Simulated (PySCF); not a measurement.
Several orderings of computed values.

All species are isolated and taken at one optimised geometry, non-relativistic unless stated. Electronic properties by PySCF.

The conformers computed, where there is a choice (atom-mapped SMILES and torsion angles):
- `[SiH3:1][CH2:2][SiH2:3][SiH3:4]`: Si1–C2–Si3–Si4 -69°
- `[CH2:1]=[CH:2][C:3](=[O:4])[CH2:5][CH:6]=[O:7]`: C1–C2–C3–O4 7°, C2–C3–C5–C6 -73°, C3–C5–C6–O7 88°
- `[CH3:1][SiH2:2][SiH2:3][SiH3:4]`: C1–Si2–Si3–Si4 -40°
- `[CH2:1]=[CH:2][C@H:3]1[O:4][CH2:5][C:6]1=[O:7]`: C1–C2–C3–O4 1°
- `[CH2:1]=[C:2]=[CH:3][C:4](=[O:5])[O:6][CH3:7]`: C2–C3–C4–O5 -1°, C3–C4–O6–C7 180°
- `[H]/[C:1]=[CH:2]\[C@@H:3]([CH3:4])[C@@H:5]1[O:6]/[C:7]1=[CH:8]/[Cl:9]`: C1–C2–C3–C4 124°, C2–C3–C5–O6 151°
- `[CH:1]#[C:2][C:3][F:4]`: C1–C2–C3–F4 180°
- `[CH3:1]/[N:2]=[C:3]/[SiH2:4][PH2:5]`: N2–C3–Si4–P5 107°, H–P5–Si4–C3 -106°, H–P5–Si4–C3 -13°
- `[CH3:1][O:2][C+:3]1[CH:4][CH:5]=[CH:6][O:7]1`: C1–O2–C3–C4 180°
- `[CH2:1]=[CH:2][C:3](=[CH2:4])[C:5](=[O:6])[OH:7]`: C1–C2–C3–C4 180°, C2–C3–C5–O6 0°, H–O7–C5–C3 180°

The conformers of `C=C[C@@H]1C(=O)[CH]C[C@H]1Cl` [doublet state] and `[H]/[C]=C\[C@@H]1C(=O)CC[C@H]1Cl` [doublet state] aren't listed.

**Question.** Rank by static isotropic polarisability, lowest first (PBE0/def2-SVPD at GFN2-xTB geometries).
A. `C=C[C@H]1OCC1=O`
B. `C=CC(=O)CC=O`
C. `C=C=CC(=O)OC`
D. `C[SiH2][SiH2][SiH3]`
E. `[SiH3]C[SiH2][SiH3]`

**Answer.** A (63.8 au), B (66.6 au), C (71.9 au), E (98.0 au), D (102.1 au).

**Question.** Rank by HOMO–LUMO gap, highest first (PBE0/def2-SVPD at GFN2-xTB geometries).
A. `C=CC(=O)CC=O`
B. `C=C=CC(OC)=O`
C. `C=C[C@H]1OCC1=O`
D. `[SiH3][SiH2]C[SiH3]`
E. `C[SiH2][SiH2][SiH3]`

**Answer.** D (8.23 eV), E (7.69 eV), B (6.77 eV), C (6.20 eV), A (5.38 eV).

**Question.** Rank by dipole moment, lowest first (PBE0/def2-SVPD at GFN2-xTB geometries).
A. `C=CC(=O)CC=O`
B. `C=C[C@H]1OCC1=O`
C. `C[SiH2][SiH2][SiH3]`
D. `[SiH3]C[SiH2][SiH3]`
E. `C=C=CC(=O)OC`

**Answer.** C (0.57 D), D (0.73 D), B (1.08 D), A (1.24 D), E (1.50 D).

**Question.** Rank by isotropic g value, lowest first (unrestricted B3LYP/pcH-1, mean-field spin–orbit at GFN2-xTB geometries).
A. `C/N=[C]/[SiH2]P` [radical]
B. `C=C[C@@H]1C(=O)[CH]C[C@H]1Cl` [radical]
C. `C(#C)[C]F` [triplet]
D. `[H]/[C]=C\[C@@H](C)[C@@H]1O/C1=C/Cl` [radical]
E. `C1[CH][C+](OC)OC=1` [radical]
F. `[H]/[C]=C\[C@@H]1C(=O)CC[C@H]1Cl` [radical]

**Answer.** A (2.00125), D (2.00223), F (2.00255), C (2.00276), E (2.00295), B (2.00507).

**Question.** Rank by smallest rotational constant, lowest first (GFN2-xTB).
A. `C=CC(=C)C(=O)O`
B. `[SiH2]([SiH2][SiH3])C`
C. `N(/C)=[C]\[SiH2]P` [radical]
D. `C#C[C]F` [triplet]
E. `C=CC(=O)CC=O`
F. `C=C=CC(=O)OC`
G. `[H]/[C]=C\[C@@H](C)[C@@H]1O/C1=C/Cl` [radical]

**Answer.** G (0.679 GHz), C (1.128 GHz), F (1.220 GHz), B (1.292 GHz), E (1.467 GHz), A (1.565 GHz), D (4.041 GHz).

**Question.** Give the two extremes of that set in cm⁻¹.

**Answer.** `[H]/[C]=C\[C@@H](C)[C@@H]1O/C1=C/Cl` [doublet state]: 0.0226 cm⁻¹; `C#C[C]F` [triplet state]: 0.1348 cm⁻¹.

**Question.** Rank by lowest triplet excitation (Tamm–Dancoff), highest first (TDA PBE0/def2-SVPD at GFN2-xTB geometries).
A. `C=CC(=O)CC=O`
B. `[SiH2]([SiH2][SiH3])C`
C. `[SiH2](C[SiH3])[SiH3]`
D. `C=C=CC(=O)OC`

**Answer.** C (6.26 eV), B (5.70 eV), D (4.09 eV), A (3.09 eV).

**Question.** By how much do the two ends of that ranking differ?

**Answer.** By 3.17 eV, between `[SiH3]C[SiH2][SiH3]` and `C=CC(=O)CC=O`.

Run times: 12 timed runs behind this (inputs of 5 to 17 atoms) took 15 s to 2.7 min of wall time each (median 25 s), on one thread of Arm Neoverse V1 or Arm Neoverse V2 (where recorded). Some hosts were shared with other jobs, which can slow a run.
